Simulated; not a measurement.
Relaxed structures of C$_{2}$H$_{5}$BO, closed shell (PBE0-D4/def2-TZVP; forces vanish, vibrations not checked; lower isomers may exist, and structures with a doubtful reference or unclear bonds are left out; Å). Basis: def2-TZVPP; cores frozen in the correlated methods.

(1) Rank them by CCSD(T) energy, lowest first, and give each one's height above the lowest. Links in brackets join atoms within 1.22 times the sum of their covalent radii (1.1 for two metals). (An estimate is asked for; the value comes from the calculation.)
A.
C₂H₅BO ([CH3][O]1[BH][CH]1)
```
9
angstrom
C -0.2107 0.7684 -0.8567
C 0.6512 -1.1650 0.5193
B -0.1312 -0.4905 1.4143
O -0.5471 -0.4173 -0.1329
H 0.1487 0.4818 -1.8471
H -1.1197 1.3655 -0.9502
H 0.5654 1.3268 -0.3291
H 1.2560 -1.7969 -0.0999
H -0.6451 0.0261 2.3391
```
B.
C₂H₅BO ([CH3][CH]1[BH][O]1)
```
9
angstrom
C 0.0845 0.6982 -0.8922
C 0.0999 -0.5342 -0.0434
B -0.4405 -0.6235 1.3666
O 0.8634 -0.4003 1.2520
H -0.6315 0.5659 -1.7084
H -0.2159 1.5797 -0.3226
H 1.0656 0.8924 -1.3355
H 0.3994 -1.4423 -0.5638
H -1.2249 -0.7358 2.2473
```
C.
C₂H₅BO ([CH3][BH][CH][O])
```
9
angstrom
C 0.0883 0.7501 -0.9748
C -0.1963 -0.6054 1.3750
B 0.1559 -0.5653 -0.1578
O 0.7073 -0.3459 2.1434
H -0.8892 0.7230 -1.4842
H 0.1049 1.6608 -0.3738
H 0.8332 0.8100 -1.7703
H 0.4985 -1.5989 -0.6598
H -1.2032 -0.8677 1.7803
```

No T1 diagnostic of these runs exceeds 0.016.

Results:

(1) By the calculation: B (0.00 kcal/mol), C (14.13 kcal/mol), A (66.28 kcal/mol). Heights count from the lowest.

For scale, one of the runs: CCSD(T)/def2-TZVPP, 194 basis functions, launched by `dft run in.yaml --threads 2 --pin off --events-out ev --progress --plain --max-ram 4352MiB`. Hardware: 2 CPU threads of an Arm Neoverse V2, shared host. Wall time 63 s; peak host memory 2.3 GiB.
